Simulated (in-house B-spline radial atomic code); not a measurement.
**At⁸⁺: [Xe] 4f14 5d9**

Method: Dirac-Kohn-Sham OLYP, spherical fractional occupations, Fermi nucleus of rms radius 5.53912 fm. Calculated with an all-electron radial atomic-structure program (B-spline basis).

Effective charges: Z_r = [3n² - l(l+1)]/(2<r>) from the radius, Z_e = n√(-2ε) from the energy, and Slater's rules. Values are occupation-weighted means over j. An effective charge above Z reflects the relativistic contraction of the inner shells.

```csv
shell,electrons,ε (eV),<r> (bohr),Z_r,Z_e,Slater
1s,2,-95775,0.01529,98.08,83.90,84.70
2s,2,-17447,0.06359,94.35,71.62,80.85
2p,6,-15060,0.05816,85.98,66.54,80.85
3s,2,-4341.1,0.1653,81.67,53.59,73.75
3p,6,-3651.8,0.1672,74.78,49.15,73.75
3d,10,-2893.5,0.1527,68.74,43.75,63.85
4s,2,-1106.3,0.363,66.12,36.07,57.25
4p,6,-877.08,0.3863,59.54,32.12,57.25
4d,10,-598,0.406,51.73,26.52,45.85
4f,14,-304.35,0.4166,43.20,18.92,34.45
5s,2,-293.48,0.784,47.83,23.22,27.35
5p,6,-225.54,0.8782,41.56,20.36,27.35
5d,9,-143.35,1.059,32.58,16.23,14.20
```

The least bound orbital is 5d5/2 at -141.6 eV, and it is also the most diffuse (<r> = 1.07 bohr).

Spin-orbit splittings of the orbital energies (j = l + 1/2 above j = l - 1/2 when positive): 2p 2599 eV, 3p 586.2 eV, 3d 123.4 eV, 4p 146.7 eV, 4d 27.42 eV, 4f 6.55 eV, 5p 30.74 eV, 5d 4.424 eV.

For the 1s electron the small component carries 10.6 % of the norm, the zero-frequency Breit interaction raises the level by 388.4 eV, self-energy by 256.1 eV, and vacuum polarisation lowers it by 57.22 eV.

The density falls to 0.001 bohr⁻³ at 2.501 bohr; Σ<r²> = 24.674 bohr² gives, by the non-relativistic formula and without the paramagnetism of open shells, a Langevin diamagnetic susceptibility of -19.54×10⁻⁶ cm³/mol.

The calculation behind this needed 2.5 s of wall time on one thread (processor not recorded).
